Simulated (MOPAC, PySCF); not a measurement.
C11H7N, SMILES `c1ccccc2ccc(C#N)c-21`, neutral singlet in the gas phase. 

Cartesian coordinates (Å):
SMILES: N#Cc1ccc2cccccc1-2
```xyz
19

N     -3.7805    -1.9960     0.1406
C     -3.0070    -1.1299     0.0666
C     -2.0384    -0.0967    -0.0210
C     -2.2871     1.2924    -0.1622
C     -1.0721     1.9815    -0.2122
C     -0.0149     1.0494    -0.1041
C      1.3464     1.3546    -0.1139
C      2.4413     0.4916    -0.0120
C      2.4482    -0.9015     0.1260
C      1.3777    -1.7990     0.1987
C      0.0063    -1.5280     0.1513
C     -0.6320    -0.2977     0.0200
H     -3.2801     1.7376    -0.2212
H     -0.9472     3.0584    -0.3168
H      1.5846     2.4187    -0.2156
H      3.4249     0.9684    -0.0445
H      3.4417    -1.3571     0.1861
H      1.6483    -2.8528     0.3071
H     -0.6601    -2.3937     0.2271
```
Charge 0, multiplicity 1.

All levels are single points at this geometry (B3LYP-D3(BJ)/def2-SVP); Pople sets use spherical d functions. Orbital energies aren't observables, and empty levels follow the basis.

| level | HOMO (eV) | LUMO (eV) | gap (eV) | dipole (D) | vertical IE, Delta-SCF (eV) |
|---|---|---|---|---|---|
| B3LYP-D3(BJ)/def2-TZVP in PySCF | -6.12 | -2.86 | 3.25 | 6.05 | 7.81 |
| B3LYP/3-21G in PySCF | -5.82 | -2.48 | 3.34 | 5.61 | – |
| M06-2X/6-31G* in PySCF | -6.95 | -1.74 | 5.21 | 5.96 | – |
| PBE/6-31G* in PySCF | -5.18 | -3.11 | 2.07 | 5.68 | 7.56 |
| HF/6-31G* in PySCF | -7.56 | 0.84 | 8.39 | 6.67 | – |
| PM3 in MOPAC | -8.43 | -1.69 | 6.74 | 5.49 | – |
